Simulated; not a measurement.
Basis-set extrapolation for `OC(F)[SiH2]S` (PBE0-D4/def2-TZVP geometry, frozen core, the Gaussian-basis code of the program). Multiplicity 1, RHF reference.

|  | def2-TZVPP | def2-QZVPP |
| --- | --- | --- |
| HF | -901.680429 | -901.710197 |
| MP2 correlation | -0.959587 | -1.040405 |
| CCSD(T) correlation | -1.041062 | not run |

Energies in hartree. Use E(X) = E(∞) + A·exp(−7.88·√X) for Hartree–Fock and E(X) = E(∞) + B·X^(−2.97) for correlation, with X = 3 and 4, and add CCSD(T) minus MP2 of the smaller set to the MP2 limit.

**Question.** What is the CCSD(T) energy at the basis-set limit?

**Answer.** HF limit: -901.710197 + (-0.029768) × 0.13774 = -901.71430. MP2 limit: -1.040405 + (-0.080818) × 0.74074 = -1.10027. Higher-order term: -1.041062 − (-0.959587) = -0.08147. Total: -902.89604 hartree, 4.75 eV below CCSD(T)/def2-TZVPP.

Wall-clock times of runs on this molecule (10 atoms): PBE0-D4/def2-TZVPP single point, 2.5 s; CCSD(T)/def2-TZVPP single point, 2.1 min. They ran on 4 threads of Arm Neoverse V2. The hosts were shared, and the program was a development build.
